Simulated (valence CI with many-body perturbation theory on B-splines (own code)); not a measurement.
E1 line list for Cf XVIII

Method: configuration interaction combined with many-body perturbation theory (CI+MBPT): three valence electrons over a frozen Dirac-Fock core [Xe] 4f14 5d10, a basis of 7 s, 7 p, 7 d, 7 f, 4 g, 2 h functions for each j, with the one-electron correlation potential Σ1 (screened to all orders), the two-electron term Σ2, the three-electron term Σ3, Breit, model QED; selected single and double excitations, second order for the rest, scaled by the run's own slope (own B-spline code, finite nucleus).

No measured spectrum was set against this ion. As an estimate, terms of the open shell hold to a few per cent of their energy, and close levels can change places; configurations with another count of f electrons can be misplaced by thousands of cm⁻¹.

Lines 101 to 150 of 580 in falling wavelength, among levels below 805980 cm⁻¹, chosen from the strongest by gf and those to the six lowest levels. Wavelengths and rates use the calculated energies, so an error of 5000 cm⁻¹ moves a line at 40.66 nm by 2 % and its rate by three times that or more. Electric multipoles are in the length gauge, E1 and E2 with the static RPA response of the core. Weak lines are less certain than strong ones. Lines between different terms over intervals too small for the method are left out, as are lines whose strength nearly cancels. Where a level lies close to another of its J and parity, the split of strength between their lines is uncertain. The highest levels of a list are the least certain.

Levels are named by their leading jj configuration (3d3/2^4 stands for four electrons in 3d with j = 3/2), which in mixed levels can hold well under half, so a name can repeat and another be missing. Letters in brackets count levels of one name in rising energy.

```
λ vac (nm)                           Upper                        Lower   A (s⁻¹)  log gf  Branch %
     40.66              (5f7/2^2 6s) J=5/2           (5f7/2 6s^2) J=7/2  1.34e+08   -1.70      50.7
     40.66   (5f5/2 5f7/2 6p1/2) J=9/2 [a]  (5f5/2 5f7/2 6s) J=11/2 [a]  1.77e+09   -0.36      38.5
     40.65   (5f5/2 5f7/2 6p1/2) J=7/2 [b]   (5f5/2 5f7/2 6s) J=5/2 [a]  1.19e+09   -0.63      18.0
     40.59  (5f5/2 5f7/2 6p1/2) J=11/2 [a]  (5f5/2 5f7/2 6s) J=11/2 [a]  2.22e+09   -0.18      41.6
     40.52           (5f5/2^2 6p1/2) J=7/2           (5f5/2^2 6s) J=9/2  4.49e+09   -0.05      59.8
     40.52   (5f5/2 5f7/2 6p1/2) J=7/2 [a]   (5f5/2 5f7/2 6s) J=7/2 [a]  1.60e+09   -0.50      24.4
     40.48       (5f5/2 5f7/2^2) J=9/2 [b]   (5f5/2 5f7/2 6s) J=9/2 [a]  3.78e+08   -1.03      38.5
     40.44              (6s 6p1/2^2) J=1/2           (6s^2 6p1/2) J=1/2  2.78e+09   -0.87     100.0
     40.43       (5f5/2 5f7/2^2) J=7/2 [c]       (5f7/2 6s 6p1/2) J=9/2  1.02e+09   -0.70      29.1
     40.41   (5f5/2 5f7/2 6p1/2) J=3/2 [b]       (5f5/2 5f7/2 6s) J=1/2  1.32e+09   -0.89      19.0
     40.41      (5f7/2^2 6p1/2) J=13/2 [b]          (5f7/2^2 6s) J=11/2  3.29e+09    0.05      48.4
     40.40   (5f5/2 5f7/2 6p1/2) J=5/2 [b]   (5f5/2 5f7/2 6s) J=5/2 [b]  2.28e+09   -0.48      25.8
     40.39       (5f5/2 5f7/2^2) J=5/2 [b]   (5f5/2 6s 6p1/2) J=5/2 [b]  1.42e+09   -0.68      22.2
     40.38   (5f5/2 5f7/2 6p1/2) J=5/2 [b]   (5f5/2 5f7/2 6s) J=3/2 [a]  1.51e+09   -0.65      17.2
     40.34           (5f7/2^2 6p1/2) J=7/2           (5f7/2^2 6s) J=9/2  4.00e+09   -0.11      59.2
     40.32   (5f5/2 6p1/2 6p3/2) J=7/2 [a]       (5f5/2 6s 6p3/2) J=5/2  8.96e+08   -0.76       1.7
     40.30           (5f5/2^2 6p1/2) J=5/2           (5f5/2^2 6s) J=3/2  2.51e+09   -0.44      56.1
     40.24           (6p1/2^2 6p3/2) J=3/2   (5f7/2 6s 6p3/2) J=5/2 [b]  1.16e+09   -0.95       3.2
     40.21           (5f5/2^2 6p1/2) J=3/2           (5f5/2^2 6s) J=5/2  1.48e+09   -0.84      39.3
     40.15           (5f7/2^2 6p1/2) J=3/2           (5f7/2^2 6s) J=5/2  5.66e+09   -0.26      78.5
     40.09   (5f5/2 6p1/2 6p3/2) J=7/2 [a]   (5f5/2 6s 6p3/2) J=7/2 [a]  1.63e+09   -0.50       3.0
     40.09  (5f5/2 5f7/2 6p1/2) J=11/2 [b]      (5f5/2 5f7/2 6s) J=13/2  2.41e+09   -0.16      53.6
     40.08   (5f5/2 5f7/2 6p1/2) J=5/2 [a]   (5f5/2 5f7/2 6s) J=7/2 [a]  2.34e+09   -0.47      36.8
     39.88   (5f5/2 5f7/2 6p3/2) J=5/2 [c]   (5f7/2 6s 6p3/2) J=7/2 [a]  1.33e+09   -0.72       2.5
     39.85       (5f5/2^2 5f7/2) J=7/2 [a]           (5f5/2^2 6s) J=7/2  2.57e+07   -2.31       3.5
     39.83           (5f5/2^2 6p1/2) J=3/2           (5f5/2^2 6s) J=3/2  5.85e+08   -1.25      15.6
     39.83      (5f7/2^2 6p1/2) J=13/2 [b]      (5f5/2 5f7/2 6s) J=13/2  2.71e+09   -0.05      39.9
     39.80   (5f5/2 6p1/2 6p3/2) J=3/2 [a]       (5f5/2 6s 6p3/2) J=1/2  1.07e+09   -0.99       1.6
     39.73       (5f5/2 5f7/2^2) J=5/2 [b]       (5f5/2 6s 6p1/2) J=3/2  1.28e+09   -0.74      19.9
     39.66       (5f5/2^2 5f7/2) J=7/2 [b]           (5f5/2^2 6s) J=9/2  7.90e+07   -1.83      16.4
     39.64      (5f5/2 5f7/2 6s) J=3/2 [b]           (5f5/2 6s^2) J=5/2  8.41e+07   -2.10      76.5
     39.59      (5f5/2^2 5f7/2) J=11/2 [b]           (5f5/2^2 6s) J=9/2  2.55e+08   -1.14      10.2
     39.57           (5f5/2^2 6p1/2) J=7/2           (5f5/2^2 6s) J=7/2  2.47e+09   -0.33      33.0
     39.55          (5f7/2^2 6p1/2) J=11/2          (5f7/2^2 6s) J=13/2  4.57e+09    0.11      67.7
     39.45   (5f5/2 5f7/2 6p1/2) J=9/2 [b]   (5f5/2 5f7/2 6s) J=9/2 [a]  4.33e+08   -1.00       7.6
     39.43       (5f5/2 6p1/2 6p3/2) J=9/2       (5f5/2 6s 6p3/2) J=9/2  2.10e+09   -0.31       4.2
     39.41   (5f5/2 5f7/2 6p1/2) J=5/2 [b]   (5f5/2 6s 6p1/2) J=5/2 [b]  1.10e+09   -0.81      12.5
     39.39   (5f5/2 5f7/2 6p3/2) J=7/2 [b]   (5f5/2 6s 6p3/2) J=7/2 [a]  6.10e+08   -0.95       1.2
     39.37       (5f5/2 5f7/2^2) J=9/2 [d]           (5f7/2^2 6s) J=7/2  6.58e+08   -0.82      38.2
     39.37   (5f5/2 6p1/2 6p3/2) J=5/2 [a]       (5f5/2 6s 6p3/2) J=5/2  2.35e+09   -0.48       3.6
     39.32       (5f7/2 6p1/2 6p3/2) J=9/2   (5f7/2 6s 6p3/2) J=9/2 [a]  1.50e+09   -0.46       2.5
     39.28           (5f7/2^2 6p1/2) J=9/2           (5f7/2^2 6s) J=9/2  1.63e+09   -0.42      37.3
     39.28   (5f5/2 5f7/2 6p1/2) J=9/2 [b]   (5f5/2 5f7/2 6s) J=7/2 [a]  7.64e+08   -0.75      13.5
     39.25           (5f7/2^2 6p1/2) J=5/2           (5f7/2^2 6s) J=5/2  2.41e+09   -0.48      41.3
     39.21   (5f5/2 5f7/2 6p3/2) J=7/2 [c]       (5f5/2 6s 6p3/2) J=9/2  1.47e+09   -0.57       2.6
     39.21   (5f5/2 5f7/2 6p1/2) J=7/2 [b]   (5f5/2 5f7/2 6s) J=9/2 [a]  1.76e+09   -0.49      26.7
     39.21      (5f5/2 5f7/2^2) J=13/2 [b]          (5f7/2^2 6s) J=13/2  1.06e+09   -0.47      32.5
     39.18   (5f5/2 5f7/2 6p1/2) J=3/2 [b]   (5f5/2 5f7/2 6s) J=3/2 [b]  2.08e+09   -0.72      29.9
     39.15   (5f5/2 6p1/2 6p3/2) J=5/2 [a]   (5f5/2 6s 6p3/2) J=7/2 [a]  2.89e+09   -0.40       4.5
     39.11      (5f7/2^2 6p3/2) J=11/2 [b]      (5f7/2 6s 6p3/2) J=11/2  4.01e+08   -0.96       0.8
```

Run time: the run behind this needed 95 s of wall time on one thread of Intel Xeon at 2.3 GHz. The host was shared with other jobs.
